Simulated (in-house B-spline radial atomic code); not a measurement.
What moves the levels of neutral thorium ([Rn] 6d2 7s2)? Method: Dirac-Hartree-Fock, average of the jj configuration, Fermi nucleus of rms radius 5.7404 fm. Calculated with a radial B-spline atomic code at the basis-set limit.

Baseline run (computed): total energy -26510.6687 hartree, 1s1/2 at -4058.482 hartree, 7s1/2 at -5.6196 eV with <r> = 4.334 bohr.

Changing the nucleus:

```tsv
nucleus	ΔE (eV)
Fermi nucleus of rms radius 5.7488 fm, A = 228	0.841
Fermi nucleus of rms radius 5.7557 fm, A = 229	1.53
Fermi nucleus of rms radius 5.767 fm, A = 230	2.67
Fermi nucleus of rms radius 5.7848 fm, A = 232	4.45
```

A larger nucleus binds the electrons less, roughly as the density at the nucleus times the change of the nuclear <r²>. The reference is A = 227.

Timing: 5 timed runs behind this took 2 to 2.3 s of wall time each (median 2.2 s), on one thread (processor not recorded).
